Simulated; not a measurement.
A set of 12 reactions (substitution), with CCSD(T)/CBS values in kJ/mol:

| reaction | ΔE |
| --- | --- |
| `C/C(Cl)=C\O` + H–F → `O/C=C(/F)Cl` + CH₄ | 58.5 |
| `S[CH2][ZnH]` + `CCS` → `CCSCS` + `[ZnH2]` | 32.1 |
| `CO[SiH](N)F` + `O[SiH2]S[SiH2]F` → `CO[SiH2]S[SiH2]F` + `N[SiH](O)F` | 1.4 |
| `O=C[Si](F)(F)[SiH3]` + CH₃OH → `COC=O` + `F[SiH](F)[SiH3]` | -67.6 |
| `CC[SiH](Cl)Cl` + `NCF` → `CCNCF` + `Cl[SiH2]Cl` | 73.2 |
| `[SiH3][GeH2][CH2]S` + `[SH][GeH3]` → `SC[S][GeH3]` + `[SiH3][GeH3]` | 38.9 |
| `Cc1ccc(O)cc1` + `[OH][Mg][OH]` → `C[O][Mg][OH]` + `Oc1ccccc1` | 66.6 |
| `S[CH2][ZnH]` + H–F → `F[CH2][ZnH]` + H₂S | 64.6 |
| `CC(C)BCl` + `NB(O)F` → `CC(C)OB(N)F` + `BCl` | 64.4 |
| `C[CH](C)[Ge][NH2]` + `O[SiH]` → `CO[SiH]` + `C[CH2][Ge][NH2]` | 48.8 |
| `OC(F)[SeH]` + H–F → `OC(F)F` + H₂Se | -19.7 |
| `C#CCOCC` + `[NH2][SnH2][OH]` → `C#C[O][SnH2][NH2]` + `CCOC` | 38.5 |

Calculated with an electronic-structure code (gas phase, PBE0-D4/def2-TZVP geometries, no zero-point term in ΔE). CCSD(T)/CBS adds triple-zeta CCSD(T) − MP2 to the extrapolated MP2 energy (def2 sets, frozen cores). This one scheme is used for every species. Double bonds are as drawn, so ΔE can hold a change between cis and trans. DFT in def2-TZVPP. Elements past krypton have def2 core potentials. For Ge, Mg, Se, Sn outer-core shells are correlated without core-valence functions, which leaves a few kJ/mol of doubt a bond. Scalar relativity is left out up to krypton. Each species was taken in one conformer, which may not be the lowest.

Task: Give the mean, mean absolute and largest difference (level minus CCSD(T)/CBS, kJ/mol) for: PBE-D4, PBE0-D4, ωB97X-V, B2PLYP, PBE0, HF/def2-TZVPP, MP2/def2-TZVPP, SCS-MP2/def2-TZVPP, CCSD/def2-TZVPP, CCSD(T)/def2-TZVPP, HF/def2-QZVPP, SCS-MP2/def2-QZVPP, HF/CBS(def2), MP2/CBS(def2). (Best estimate.)

Result: the program gave:
```json
{"level": "PBE-D4", "mean": "-6.4", "mean absolute": "7.1", "largest": "-21.1"}
{"level": "PBE0-D4", "mean": "-5.2", "mean absolute": "6.1", "largest": "-15.9"}
{"level": "ωB97X-V", "mean": "-8.7", "mean absolute": "8.7", "largest": "-18.3"}
{"level": "B2PLYP", "mean": "-6.9", "mean absolute": "7.3", "largest": "-15.3"}
{"level": "PBE0", "mean": "-6.5", "mean absolute": "7.5", "largest": "-17.3"}
{"level": "HF/def2-TZVPP", "mean": "-15.0", "mean absolute": "15.8", "largest": "-40.4"}
{"level": "MP2/def2-TZVPP", "mean": "2.1", "mean absolute": "4.0", "largest": "-7.9"}
{"level": "SCS-MP2/def2-TZVPP", "mean": "-2.4", "mean absolute": "2.7", "largest": "-5.7"}
{"level": "CCSD/def2-TZVPP", "mean": "-3.7", "mean absolute": "4.4", "largest": "-12.5"}
{"level": "CCSD(T)/def2-TZVPP", "mean": "-2.9", "mean absolute": "3.5", "largest": "-8.1"}
{"level": "HF/def2-QZVPP", "mean": "-15.0", "mean absolute": "15.8", "largest": "-40.0"}
{"level": "SCS-MP2/def2-QZVPP", "mean": "-0.6", "mean absolute": "1.0", "largest": "-3.1"}
{"level": "HF/CBS(def2)", "mean": "-15.0", "mean absolute": "15.8", "largest": "-39.9"}
{"level": "MP2/CBS(def2)", "mean": "5.0", "mean absolute": "5.7", "largest": "13.8"}
```

The largest T1 diagnostic in the set is 0.016, for `[ZnH2]` (customary mark 0.02).

CCSD(T)/CBS is a level of theory with its own doubt, and the functionals carry their triple-zeta basis error, so these figures describe this set and don't rank the functionals.

Wall-clock times of runs on species here (2 to 16 atoms): PBE0-D4/def2-TZVPP single point (45 runs), 0.15 to 13 s each on 2 to 8 threads, plus one NVIDIA H100 GPU for 4 of the runs; PBE-D4/def2-TZVPP single point (45 runs), 0.2 to 11 s each on 2 to 8 threads, plus one NVIDIA H100 GPU for 4 of the runs; CCSD(T)/def2-QZVPP single point (10 runs), 0.75 to 87 s each on 2 to 4 threads, plus one NVIDIA H100 GPU for 2 of the runs; MP2/def2-QZVPP single point (32 runs), 3.5 to 69 s each on 2 to 8 threads, plus one NVIDIA H100 GPU for 5 of the runs; PBE0-D4/def2-TZVP relaxation (45 runs), 0.6 s to 2 min each on 2 to 8 threads, plus one NVIDIA H100 GPU for 4 of the runs; PBE0-D4/def2-TZVP vibrational analysis (39 runs), 1.2 s to 5.5 min each on 2 to 8 threads, plus one NVIDIA H100 GPU for 3 of the runs. They ran on various AMD EPYC, Arm Neoverse and Intel Xeon processors (where recorded). Some hosts and some GPUs were shared, so the times are rough. The program was a development build.
